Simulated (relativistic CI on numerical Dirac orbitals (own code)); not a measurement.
## Line list: Electric-dipole lines, Ra²⁶⁺

Calculated at this level of theory: Dirac-Coulomb-Breit CI, orbitals from a KLI potential per configuration, QED by a radiative potential, unscaled Slater integrals (own radial code, finite nucleus).

CI space (outside the closed core [Kr] 4d10): 4f14 5s2, 4f14 5s 5p, 4f14 5s 5d, 4f13 5s2 5p, 4f14 5s 5f, 4f14 5p 5d, 4f14 5s 5g, 4f13 5s2 5d, 4f14 5s 6s, 4f14 5s 6p, 4f14 5p 5g, 4f14 5d 5f, 4f13 5s2 5f, 4f13 5s2 6s, 4f14 5s 6d, 4f13 5s2 6p, 4f14 5p2, 4f13 5p3, 4f13 5p2 5d, 4f14 5d2, 4f13 5p 5d2, 4f13 5d3, 4f14 5f2, 4f13 5p 5f2, 4f13 5d 5f2, 4f14 5p 5f, 4f13 5p2 5f, 4f13 5p 5d 5f, 4f14 5g2, 4f13 5p 5g2, 4f13 5d 5g2, 4f14 5d 5g, 4f13 5p 5d 5g, 4f13 5d2 5g. Double excitations out of closed p, d and f shells are left out; levels of such configurations are missing from the list, as are those of other unlisted configurations, and high levels can miss mixing partners. These lack a partner that the ground configuration has and come out too high: 4f13 5s2 6s, 4f13 5s2 6p, 4f13 5s2 5f.

| λ vac (nm) | Lower | Upper | A (s⁻¹) | log gf | S velocity/length |
| --- | --- | --- | --- | --- | --- |
| 8.1545 | 4f13 5s2 5p 3G_4 [8] | 4f13 5s2 5d 3G°_4 [34] | 3.44e+11 | 0.49 | 0.96 |
| 8.1647 | 4f13 5s2 5p 3D_3 [7] | 4f13 5s2 5d 3F°_3 [33] | 4.50e+11 | 0.50 | 0.96 |
| 8.2500 | 4f13 5s2 5p 3G_3 [9] | 4f13 5s2 5d 3H°_4 [36] | 5.83e+11 | 0.73 | 0.95 |
| 8.2628 | 4f13 5s2 5p 3G_4 [8] | 4f13 5s2 5d 3H°_5 [32] | 5.95e+11 | 0.83 | 0.95 |
| 8.3154 | 4f13 5s2 5p 3D_3 [7] | 4f13 5s2 5d 3P°_2 [31] | 5.87e+11 | 0.48 | 0.95 |
| 8.4301 | 4f14 5s 5p 3P°_1 [3] | 4f14 5s 5d 3D_2 [16] | 5.80e+11 | 0.49 | 1.01 |
| 8.5554 | 4f14 5p2 1D_2 [12] | 4f14 5p 5d 3F°_3 [45] | 4.75e+11 | 0.56 | 1.13 |
| 9.9434 | 4f14 5s 5d 3D_1 [13] | 4f14 5s 5f 3F°_2 [59] | 5.08e+11 | 0.58 | 1.00 |
| 9.9793 | 4f14 5s 5d 3D_2 [16] | 4f14 5s 5f 3F°_3 [62] | 4.69e+11 | 0.69 | 1.02 |
| 10.026 | 4f13 5s2 5d 3H°_5 [32] | 4f13 5s2 5f 3I_6 [118] | 5.06e+11 | 1.00 | 0.99 |
| 10.490 | 4f14 5s 5d 3D_3 [21] | 4f14 5s 5f 3F°_4 [64] | 6.77e+11 | 1.00 | 1.03 |
| 10.660 | 4f13 5s2 5d 3H°_6 [38] | 4f13 5s2 5f 3I_7 [126] | 4.60e+11 | 1.07 | 0.98 |
| 10.754 | 4f14 5s2 1S_0 [1] | 4f14 5s 5p 1P°_1 [5] | 3.67e+11 | 0.28 | 0.98 |
| 10.984 | 4f14 5p2 3P_2 [25] | 4f14 5s 5f 1F°_3 [70] | 6.60e+11 | 0.92 | 1.12 |
| 11.166 | 4f14 5s 5f 1F°_3 [70] | 4f14 5p 5f 1G_4 [184] | 9.11e+11 | 1.19 | 1.00 |
| 11.204 | 4f14 5s 5p 1P°_1 [5] | 4f14 5p2 3P_2 [25] | 5.09e+11 | 0.68 | 1.03 |
| 11.295 | 4f14 5s 5f 3F°_4 [64] | 4f14 5p 5f 3G_5 [169] | 6.71e+11 | 1.15 | 1.00 |
| 11.565 | 4f13 5s2 5p 3G_5 [14] | 4f13 5s2 5d 3H°_6 [38] | 2.96e+11 | 0.89 | 0.93 |
| 11.568 | 4f13 5s2 5p 3G_4 [20] | 4f13 5s2 5d 3H°_5 [52] | 2.95e+11 | 0.81 | 0.93 |
| 11.626 | 4f14 5s 5p 3P°_2 [4] | 4f14 5s 5d 3D_3 [21] | 2.79e+11 | 0.60 | 1.00 |

Terms are leading LS components. Brackets give the number of a level in order of energy, since labels repeat. The list gives strong lines, with weight on those to low levels, among the lowest 400 of 10579 levels, so that lines to higher ones, which can be the strongest, are missing. Levels whose partners in the same complex of configurations lie outside the list can be far off, and so can their lines. Rates are taken at the computed energies, electric ones in the length gauge. A velocity-to-length ratio far from 1 marks an uncertain rate.

At this charge energies of transitions that change n are usually good to better than 1 %, and those within a shell (Δn = 0) to a few per cent.

LS names give the leading component of a level, which can be under half, so a name can repeat, a term be missing and a line seem to break the LS rules.

Run time: the run behind this needed 18 s of wall time on one thread of Arm Neoverse V2. The host was shared with other jobs.
